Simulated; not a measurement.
CH3AlFNS can be A, `[F][Al]1[NH]C[S]1`, or B, `F[C]1(S)[NH][AlH]1`.

Gas-phase electronic energies from the program, PBE0-D4/def2-TZVP geometries. CCSD(T)/CBS adds triple-zeta CCSD(T) − MP2 to the extrapolated MP2 energy (def2 sets, frozen cores). DFT in def2-TZVPP. Each species was taken in one conformer, which may not be the lowest.

Task: Which is lower in electronic energy at CCSD(T)/CBS, and by how much? (Estimate.)

Result: The calculation gave: A, by 478.8 kJ/mol.

Task: Give E(B) − E(A) in kJ/mol with PBE-D4, BLYP-D4, r2SCAN-D4, B2PLYP, CCSD(T)/def2-SVP, PBE0-D4, HF/def2-TZVPP. (Estimate.)

Result: the program gave: PBE-D4 439.5, BLYP-D4 440.9, r2SCAN-D4 462.7, B2PLYP 472.7, CCSD(T)/def2-SVP 458.3, PBE0-D4 462.2, HF/def2-TZVPP 497.0. None reverses the order clearly.

Task: Does the order hold for the free energy at 298.15 K (harmonic terms from PBE0-D4)? (An estimate is asked.)

Result: Computed: Yes: G(B) − G(A) = +455.3 kJ/mol, for one conformer each.

Largest T1 diagnostic: 0.015.

From PBE to PBE0 (25 % exact exchange), in def2-TZVPP and without D4, E(B) − E(A) moves by +22.8 kJ/mol. At CCSD(T), def2-SVP lies −20.5 kJ/mol from the extrapolated value and def2-TZVPP −1.5 kJ/mol.

Wall-clock times of runs on species here (8 atoms): BLYP-D4/def2-TZVPP single point (2 runs), 2.8 to 3.3 s each; PBE0-D4/def2-TZVP vibrational analysis (2 runs), 2.7 to 3.2 min each. They ran on 2 threads of Arm Neoverse V1 or Arm Neoverse V2. The hosts were shared with other jobs. The program was a development build.
